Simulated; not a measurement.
Mc XIV, 102 electrons, occupied as [Rn] 5f(5/2: 6, 7/2: 7) 6d(3/2: 3, 5/2: 0) (not the ground configuration). Method: Dirac Kohn-Sham, BLYP, spin-unpolarised, spherical densities, finite nucleus; Fermi nuclear charge, rms radius 6.1 fm (estimated from 0.836 A^(1/3) + 0.57 fm); computed with a radial shooting solver on a logarithmic mesh with Libxc functionals.

Unscreened Slater integrals over Kohn-Sham orbitals (hartree). Large and small components are both included. Empty in this configuration: 6d5/2.

integral            value
F0(6d3/2,6d3/2)   0.75761
F2(6d3/2,6d3/2)   0.41602
F0(6d3/2,6p3/2)   0.79936
F2(6d3/2,6p3/2)   0.43300
G1(6d3/2,6p3/2)   0.53718
G3(6d3/2,6p3/2)   0.34475
F0(6d3/2,5f7/2)   0.90718
F2(6d3/2,5f7/2)   0.32732
G3(6d3/2,5f7/2)   0.10689
G5(6d3/2,5f7/2)  0.088901
F0(6d3/2,5f5/2)   0.91056
F2(6d3/2,5f5/2)   0.32191
G1(6d3/2,5f5/2)   0.10486
G3(6d3/2,5f5/2)   0.10196
F0(6d3/2,6d5/2)   0.74292
F2(6d3/2,6d5/2)   0.40728
G2(6d3/2,6d5/2)   0.40470
G4(6d3/2,6d5/2)   0.28104
F0(6p3/2,6p3/2)   0.85234
F2(6p3/2,6p3/2)   0.47092
F0(6p3/2,5f7/2)   0.99618
F2(6p3/2,5f7/2)   0.40053
G2(6p3/2,5f7/2)   0.16216
G4(6p3/2,5f7/2)   0.13753
F0(6p3/2,5f5/2)    1.0005
F2(6p3/2,5f5/2)   0.39476
G2(6p3/2,5f5/2)   0.15282
G4(6p3/2,5f5/2)   0.13098
F0(6p3/2,6d5/2)   0.78106
F2(6p3/2,6d5/2)   0.41735
G1(6p3/2,6d5/2)   0.50081
G3(6p3/2,6d5/2)   0.32215
F0(5f7/2,5f7/2)    1.3879
F2(5f7/2,5f7/2)   0.71437
F4(5f7/2,5f7/2)   0.48065
F6(5f7/2,5f7/2)   0.35924
F0(5f7/2,5f5/2)    1.4023
F2(5f7/2,5f5/2)   0.72087
F4(5f7/2,5f5/2)   0.48489
G2(5f7/2,5f5/2)   0.71816
G4(5f7/2,5f5/2)   0.48336
G6(5f7/2,5f5/2)   0.36130
F0(5f7/2,6d5/2)   0.87908
F2(5f7/2,6d5/2)   0.30563
F4(5f7/2,6d5/2)   0.16215
G1(5f7/2,6d5/2)  0.094657
G3(5f7/2,6d5/2)  0.093897
G5(5f7/2,6d5/2)  0.079018
F0(5f5/2,5f5/2)    1.4172
F2(5f5/2,5f5/2)   0.72827
F4(5f5/2,5f5/2)   0.48999
F0(5f5/2,6d5/2)   0.88221
F2(5f5/2,6d5/2)   0.30048
F4(5f5/2,6d5/2)   0.15786
G1(5f5/2,6d5/2)  0.089285
G3(5f5/2,6d5/2)  0.089734
G5(5f5/2,6d5/2)  0.075846
F0(6d5/2,6d5/2)   0.72945
F2(6d5/2,6d5/2)   0.40100
F4(6d5/2,6d5/2)   0.27837

Timing: the run behind this took 0.15 s (wall time) on one thread (processor not recorded).
